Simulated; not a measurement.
Reaction (hydrogenolysis of the Si–N bond): `CN[SiH](N)[SiH3]` + H₂ → `CN[SiH2][SiH3]` + NH₃

Computed with an electronic-structure code on PBE0-D4/def2-TZVP structures; ΔE is electronic, products minus reactants. CCSD(T)/CBS adds triple-zeta CCSD(T) − MP2 to the extrapolated MP2 energy (def2 sets, frozen cores). This one scheme is used for every species. Functionals use def2-TZVPP. One conformer a species, not always the lowest.

```tsv
level	ΔE (eV)
r2SCAN	0.42
PBE0	0.32
MP2/def2-TZVPP	0.46
SCS-MP2/def2-TZVPP	0.40
```

What does CCSD(T)/CBS give? (An estimate is asked.)

The program gave: +0.41 eV. The listed levels differ from it by 0.01, -0.09, 0.05, -0.01 eV.

Largest T1 diagnostic among the species: 0.012.

In def2-TZVPP, CCSD(T) changes the Hartree–Fock value by +0.14 eV (the triples alone add +0.03 eV) and MP2 changes it by +0.21 eV. The D4 term adds +0.09 eV with B3LYP and +0.05 eV with PBE0; it sums over pairs of atoms, weighted by their polarisabilities, and B3LYP, whose exchange is more repulsive, gets the larger term.

B3LYP here is the variant with VWN-RPA as its local correlation; programs differ in this.

CCSD(T)/CBS has its own doubt, a few kJ/mol and more with outer-core shells, so smaller differences from it don't rank the levels.

Wall-clock times of runs on species here: PBE0-D4/def2-TZVP relaxation (4 runs), 0.15 to 28 s each. They ran on 2 to 4 threads of AMD EPYC 7R13 (where recorded), plus one NVIDIA H100 GPU for one of the runs. Some shared hosts and GPUs; development build.
